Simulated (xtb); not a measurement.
xtb input:

```bash
xtb mol.xyz --gfn 2 --ohess tight --chrg 1 --uhf 0
```
mol.xyz:
```
4

Ti     0.02003228    -0.02783017     0.04041815
H      0.68715420    -0.45084268     1.47978222
H     -0.37820739     1.66262561    -0.28936454
H     -0.32578583    -1.15777176    -1.17606746
```

Question: Predict the final energy.

Answer: -2.63855 Eh (GFN2-xTB).

The spin state was set by rule; other spins were not relaxed.
